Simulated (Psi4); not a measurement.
C$_{5}$H$_{9}$NO (SMILES CN1CCCC1=O), singlet, at a GFN2-xTB geometry. Base run: TPSS/STO-3G in Psi4.

Input for Psi4:
```
memory 2 GB

molecule {
0 1
C     2.10718030   -0.10566990    0.05077275
N     0.69270521    0.08905907   -0.09332066
C     0.14997135    0.98033666   -1.08972839
C    -1.32752946    1.09849129   -0.69883366
C    -1.60250964   -0.19679329    0.06324944
C    -0.23541035   -0.62430679    0.57963264
O    -0.00257823   -1.45674522    1.42691988
H     2.59806457    0.83177957    0.32361649
H     2.54565104   -0.47833752   -0.87929269
H     2.25899065   -0.83912003    0.84118692
H     0.27013507    0.54960589   -2.09371243
H     0.67024368    1.94223616   -1.06616009
H    -1.46840915    1.95525366   -0.03929380
H    -1.97158737    1.22354647   -1.56688659
H    -2.30886961   -0.08111558    0.88246881
H    -1.97274293   -0.98564829   -0.59459778
}

set {
  basis sto-3g
}

energy('tpss')
print_variables()
```

Variants of this job, named by their change:

```
change                                    E (Eh)  SCF-reference dipole (D)  core-seconds (rough)                outcome
------------------------------------  ----------  ------------------------  --------------------  ---------------------
base                                  -321.92211                      2.58                    20              converged
functional = revpbe                   -321.74355                      2.57                     9              converged
functional = mn15                     -320.01262                      2.59                    10              converged
functional = b2plyp                   -321.28119                         -                     8              converged
functional = b3lyp5                   -321.59978                      2.65                     7              converged
functional = blyp                     -321.61372                      2.56                     6              converged
functional = bhhlyp                   -321.64217                      2.73                     7              converged
functional = m06-2x                   -321.80685                      2.65                    10              converged
functional = wb97x-v                           -                         -                     -  cut at the time limit
functional = pbe                      -321.41138                      2.61                     8              converged
functional = scan                     -321.70838                      2.72                    10              converged
functional = bp86                     -321.80965                      2.60                     7              converged
functional = hf (with energy('scf'))  -319.87015                      2.78                     3              converged
```

Total energies compare only within one method and basis.
